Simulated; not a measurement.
Question: All-electron atom: Am52+ in [Kr] 4d7. All-electron calculation, non-relativistic Kohn-Sham, PBE, spin-polarised, spherical densities, point nucleus; open shells are filled with parallel spins first (spin-orbit coupling, left out, can overturn this in heavy ions); relativity is left out, which matters for an element this heavy. Program: a radial shooting solver on a logarithmic mesh with Libxc functionals. Some entries of the table are withheld. Estimate them.

orbital  occ.  eigenvalue (eV)  r(max) (bohr)
1s up       1        -110013.1        0.01057
1s down     1        -110013.0        0.01057
2s up       1        -21376.78        0.05712
2s down     1        -21371.57        0.05712
2p up       3        -20788.70        0.04419
2p down     3        -20784.67        0.04419
3s up       1        -7317.071         0.1531
3s down     1        -7314.273         0.1531
3p up       3        -7037.652         0.1433
3p down     3        -7034.970         0.1433
3d up       5        -6522.830         0.1115
3d down     5        -6518.986         0.1116
4s up       1        -3442.098            (1)
4s down     1        -3432.672            (2)
4p up       3              (3)         0.3112
4p down     3              (4)         0.3113
4d up       5        -3080.470            (5)
4d down     2        -3070.460            (6)

Answer: 
(1) 4s up r(max) (bohr): 0.3167
(2) 4s down r(max) (bohr): 0.3168
(3) 4p up eigenvalue (eV): -3312.642
(4) 4p down eigenvalue (eV): -3303.040
(5) 4d up r(max) (bohr): 0.2940
(6) 4d down r(max) (bohr): 0.2941

Run time: the run behind this took 0.14 s of wall time on one thread (processor not recorded).
